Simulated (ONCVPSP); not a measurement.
**polonium (Po) ONCV: all-electron and pseudo phase curves**

- Element: polonium (Po)
- Generator: ONCVPSP 4.0.1
- Type: optimised norm-conserving Vanderbilt (ONCV)
- Functional: PBE
- Relativity: scalar-relativistic
- Frozen core: [Xe] 4f14 5d10
- Valence charge: 6
- Reference configuration: 6s2 6p2 (charge +2)
- Partial waves: 6s: rc 1.60 bohr, ncon 4, nbas 8, qcut 3.4 1/bohr, 2 projectors, debl 0.7 Ha; 6p: rc 1.90 bohr, ncon 3, nbas 7, qcut 4.1 1/bohr, 2 projectors, debl 2.2 Ha
- Local potential: polynomial inside 1.45 bohr (lpopt 5, dvloc0 1 Ha)
- Core correction: Teter function, fcfact 2, rcfact 1.75

In the s channel the program set the typed energies aside and used -1.248, 0.250 Ha.

The phase is arctan(r·R′/R) of the radial function R(r), unwrapped; energies in Ha, scanned from -3 to 5 Ha. A pole is an energy at which the radial function vanishes at the test radius. The pseudo phase is shifted by a multiple of π to meet the all-electron one at the reference energy, and phase errors are pseudo minus all-electron; the curves can meet again beyond the range given. Levels narrower than the energy grid can be missing from the lists of poles. Where the grid stepped over a known ghost or core level, its pole and its step of π were put in at the level’s energy.

| channel | radius (bohr) | reference energy (Ha) | poles, all-electron | poles, pseudo | unbroken range about the reference energy with phases within 0.05 rad | phase error 1 Ha above the reference energy (rad) |
| --- | --- | --- | --- | --- | --- | --- |
| s | 1.62 | -1.25 | 3.49 | -1.45, 3.60 | above -1.4 | +0.000 |
| p | 1.93 | -0.78 | 2.50 | 2.55 | the whole range | -0.002 |

Note: ghosts flagged at negative energy: s at -39.5 eV; GHOST(+) flagged for p at 40.6 eV. A true bound ghost makes a file unfit for plane-wave use.

Phases in the p channel:

```csv
E (Ha),all-electron,pseudo
-2.98,1.229,1.206
-2.54,1.155,1.138
-2.10,1.041,1.027
-1.66,0.836,0.826
-1.22,0.411,0.407
-0.78,-0.325,-0.325
-0.34,-0.902,-0.903
0.10,-1.181,-1.183
0.54,-1.325,-1.327
0.98,-1.413,-1.414
1.42,-1.473,-1.473
1.86,-1.519,-1.517
2.30,-1.556,-1.553
2.74,-1.589,-1.584
3.18,-1.620,-1.613
3.62,-1.653,-1.644
4.06,-1.690,-1.678
4.50,-1.735,-1.722
4.94,-1.799,-1.786
```

The phases are scanned on a grid, which can step over a narrow ghost, so a range of agreement may be shorter than given.

The ONCVPSP run behind this took 3.9 s on one thread (processor not recorded).
